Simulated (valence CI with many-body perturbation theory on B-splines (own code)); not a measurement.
Values are calculated unless marked as measured or tabulated.
Ladder of approximations for Bh LVIII

Level of theory: valence CI with perturbative core correlation (CI+MBPT): four valence electrons over a frozen Dirac-Fock core [Kr] 4d10, radial functions for each j: 8 s, 8 p, 9 d, 9 f, 6 g, 3 h, 2 i, with the one-electron correlation potential Σ1, the two-electron term Σ2, the three-electron term Σ3, Breit, model QED; selected CI, second order for the rest (own B-spline code, finite nucleus).

The last digits are not significant, and no measured levels were compared; by estimate large intervals hold to a few tenths of a per cent, small ones and those within an open d or f shell to about a per cent. Core correlation moves these levels by up to 15000 cm⁻¹, and in measured spectra 5 to 20 % of such shifts remained as error; rates that hang on mixing are uncertain with them. Only levels of the ground parity were solved; by the run's estimate the other parity begins above the list, which can be wrong where configurations are misplaced. The start configuration was taken from a lighter ion of the sequence.

Each rung adds one term. CI alone is the Dirac-Coulomb CI over the frozen core; QED comes last and gives the full result, which names the levels. Energies are above (4f5/2^4) J=4 on the same rung, in eV.

Levels are named by their leading jj configuration (3d3/2^4 stands for four electrons in 3d with j = 3/2), which in mixed levels can hold well under half, so a name can repeat and another be missing. Letters in brackets count levels of one name in rising energy.

| Level | CI alone | Σ1 | Σ2 | Σ3 | Breit | QED | Full |
| --- | --- | --- | --- | --- | --- | --- | --- |
| (4f5/2^4) J=2 | 6.841 | +0.0036 | -0.4642 | +0.1143 | +0.3537 | -0.0014 | 6.847 |
| (4f5/2^4) J=0 | 22.132 | +0.0235 | -0.9505 | +0.0988 | +0.7560 | +0.0032 | 22.063 |
| (4f5/2^3 4f7/2) J=5 [a] | 29.825 | +0.2065 | +0.4590 | +0.0238 | -1.0635 | +0.1201 | 29.571 |
| (4f5/2^3 4f7/2) J=4 [a] | 33.689 | +0.2059 | +0.2564 | +0.0381 | -0.8706 | +0.1172 | 33.436 |
| (4f5/2^3 4f7/2) J=1 [a] | 35.164 | +0.2093 | +0.1025 | +0.1339 | -0.5128 | +0.1188 | 35.215 |
| (4f5/2^3 4f7/2) J=6 [a] | 36.829 | +0.2182 | +0.3444 | +0.0048 | -1.6344 | +0.1234 | 35.885 |
| (4f5/2^3 4f7/2) J=7 | 38.071 | +0.2148 | +0.2834 | -0.0046 | -1.9221 | +0.1207 | 36.763 |
| (4f5/2^3 4f7/2) J=3 [a] | 37.396 | +0.2116 | +0.1263 | +0.0838 | -0.8471 | +0.1188 | 37.089 |
| (4f5/2^3 4f7/2) J=8 | 38.962 | +0.2134 | +0.2816 | +0.0345 | -2.2612 | +0.1194 | 37.349 |
| (4f5/2^3 4f7/2) J=2 [a] | 37.873 | +0.2118 | -0.0286 | +0.0943 | -0.6827 | +0.1188 | 37.586 |
| (4f5/2^3 4f7/2) J=3 [b] | 38.802 | +0.2133 | -0.1219 | +0.1411 | -0.6176 | +0.1193 | 38.536 |
| (4f5/2^3 4f7/2) J=2 [b] | 40.719 | +0.2186 | +0.0231 | -0.0510 | -0.7446 | +0.1218 | 40.287 |
| (4f5/2^3 4f7/2) J=5 [b] | 43.897 | +0.2218 | -0.1082 | +0.0444 | -1.2760 | +0.1217 | 42.900 |
| (4f5/2^3 4f7/2) J=4 [b] | 47.962 | +0.2252 | -0.4681 | +0.2846 | -1.0642 | +0.1215 | 47.061 |
| (4f5/2^3 4f7/2) J=1 [b] | 50.599 | +0.2283 | -0.5661 | +0.1435 | -0.1943 | +0.1225 | 50.333 |
| (4f5/2^3 4f7/2) J=4 [c] | 54.645 | +0.2467 | -0.4853 | +0.0898 | -0.9477 | +0.1316 | 53.680 |
| (4f5/2^3 4f7/2) J=6 [b] | 55.298 | +0.2374 | -0.4916 | +0.1197 | -1.4254 | +0.1252 | 53.863 |
| (4f5/2^3 4f7/2) J=5 [c] | 58.882 | +0.2566 | -0.6613 | +0.1217 | -1.1138 | +0.1353 | 57.620 |
| (4f5/2^3 4f7/2) J=3 [c] | 58.665 | +0.2490 | -0.8024 | +0.2047 | -0.6975 | +0.1306 | 57.749 |
| (4f5/2^3 4f7/2) J=2 [c] | 58.788 | +0.2529 | -0.8273 | +0.1956 | -0.6530 | +0.1329 | 57.889 |
| (4f5/2^2 4f7/2^2) J=6 [a] | 63.509 | +0.4113 | +0.8241 | +0.0225 | -2.1537 | +0.2372 | 62.850 |
| (4f5/2^2 4f7/2^2) J=7 [a] | 67.656 | +0.4221 | +0.7814 | +0.0274 | -2.6861 | +0.2417 | 66.442 |
| (4f5/2^2 4f7/2^2) J=8 [a] | 69.522 | +0.4223 | +0.7333 | +0.0489 | -3.0446 | +0.2409 | 67.922 |
| (4f5/2^2 4f7/2^2) J=4 [a] | 69.356 | +0.4191 | +0.5556 | +0.0266 | -1.7772 | +0.2385 | 68.818 |
| (4f5/2^2 4f7/2^2) J=5 [a] | 69.788 | +0.4147 | +0.5130 | +0.0343 | -1.9116 | +0.2354 | 69.074 |
| (4f5/2^2 4f7/2^2) J=2 [a] | 70.182 | +0.4198 | +0.5072 | +0.1013 | -1.4943 | +0.2383 | 69.954 |
| (4f5/2^2 4f7/2^2) J=3 [a] | 70.927 | +0.4221 | +0.4549 | +0.1105 | -1.7051 | +0.2394 | 70.448 |
| (4f5/2^2 4f7/2^2) J=1 [a] | 72.164 | +0.4233 | +0.4952 | +0.0218 | -1.5359 | +0.2396 | 71.808 |
| (4f5/2^2 4f7/2^2) J=2 [b] | 72.750 | +0.4209 | +0.3274 | -0.0505 | -1.5314 | +0.2379 | 72.154 |
| (4f5/2^2 4f7/2^2) J=9 | 74.436 | +0.4248 | +0.5694 | +0.0881 | -3.4490 | +0.2396 | 72.309 |
| (4f5/2^2 4f7/2^2) J=8 [b] | 74.861 | +0.4277 | +0.6766 | +0.0021 | -3.1944 | +0.2411 | 73.014 |

The middle columns are the shifts that each term adds.

(1) How does the ionisation energy move along the ladder, and which term matters most?

## Answers

(1) CI alone 3453.7, + Σ1 3457.7, + Σ2 3469.5, + Σ3 3469.5, + Breit 3467.4, + QED 3467.8 eV. The largest step is Σ2, 11.7 eV.

Run time: the run behind this needed 3.3 min on one thread of Intel Xeon 6975P-C (Granite Rapids). The host was shared, so the time is rough.
